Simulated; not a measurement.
Program: an electronic-structure code. Geometries: PBE0-D4/def2-TZVP. ΔE: electronic, gas phase. CCSD(T)/CBS adds triple-zeta CCSD(T) − MP2 to the extrapolated MP2 energy (def2 sets, frozen cores). This one scheme is used for every species. Functionals use def2-TZVPP.

Reaction (silylene formation by 1,1-elimination): `F[SiH2]C#C[SiH2]Cl` → `C#C[SiH2]F` + `[SiH]Cl`

```tsv
level	ΔE (kJ/mol)
RPA@PBE/def2-TZVPP	210.3
HF/def2-QZVPP	222.1
```

(1) What does CCSD(T)/CBS give? (An estimate is asked.)

Largest T1 diagnostic among the species: 0.013.

Answers

(1) The program gave: +230.8 kJ/mol. The listed levels differ from it by -20.5, -8.7 kJ/mol.

Leaving LDA and LC-ωPBE aside and taking each functional with its dispersion term where it has one, the values, not all of them listed here, spread over 40.2 kJ/mol, from BLYP-D4 to r2SCAN0-D4. LDA lies +28.5 kJ/mol from PBE without D4. From BLYP to BHLYP (50 % exact exchange), in def2-TZVPP and without D4, ΔE moves by +32.6 kJ/mol. The D4 term adds +12.5 kJ/mol with B3LYP and +7.1 kJ/mol with PBE0; it sums over pairs of atoms, weighted by their polarisabilities, and B3LYP, whose exchange is more repulsive, gets the larger term.

B3LYP here is the variant with VWN-RPA as its local correlation; programs differ in this.

CCSD(T)/CBS has its own doubt, a few kJ/mol and more with outer-core shells, so smaller differences from it don't rank the levels.

Wall-clock times of runs on species here (3 to 10 atoms): LC-wPBE/def2-TZVPP single point (2 runs), 2.2 to 3.2 s each on 2 threads; PBE0-D4/def2-TZVP vibrational analysis (3 runs), 11 s to 4.4 min each on 2 to 4 threads. The processor was Intel Xeon Platinum 8259CL (where recorded). Some hosts were shared, and the program was a development build.
